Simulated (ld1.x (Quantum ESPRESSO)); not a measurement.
## Pseudopotential generation for palladium (Pd): RRKJ, PW91, scalar-relativistic.

ld1.x (Quantum ESPRESSO) 7.5 input, shortened:

```
&input
   title='Pd', zed=46., rel=1, dft='PW91', iswitch=3,
   config='[Kr] 4d9.5 5s0 5p0'
 /
 &inputp
   pseudotype=2, tm=.false., rho0=0.01, lloc=0,
   nlcc=.true., new_core_ps=.true.
 /
3
4P  2  1   6.00   0.00  1.40  1.40  0.0
4D  3  2   9.50   0.00  1.95  1.95  0.0
4S  1  0   2.00   0.00  1.65  1.65  0.0
 &test
   configts(1)='4s2 4p6 4d9.5 5s0 5p0'
 /
```

All-electron outer shells of the reference configuration (PW91, scalar-relativistic, ld1.x):

```csv
shell,level (eV),outermost node (bohr),outermost maximum (bohr)
3d,-331.00,–,0.28
4s,-90.72,0.45,0.85
4p,-56.55,0.46,0.91
4d,-9.08,0.45,1.09
5s,-7.04,1.15,2.54
5p,-3.07,1.30,3.57
```

What the tests gave:

* Cutoffs needed: 70 Ry and 100 Ry (the cutoffs (Ry, on a coarse ladder) from which the occupation-weighted sum of valence levels, in a spherical-Bessel basis at the reference potential, stays within 10 and 1 mRy of its value at 400 Ry)
* Ghost test: no extra level below or beside the all-electron valence levels (p, d, s, f tested) (spherical-Bessel basis up to 400 Ry, 20 bohr box)
* Largest excitation error: +3187 meV (all-electron minus pseudo) for 4s2 4p6 4d8 5s1 5p0, out of 7 test configurations

Generation and tests took about 1.8 s on one core of a shared server CPU.
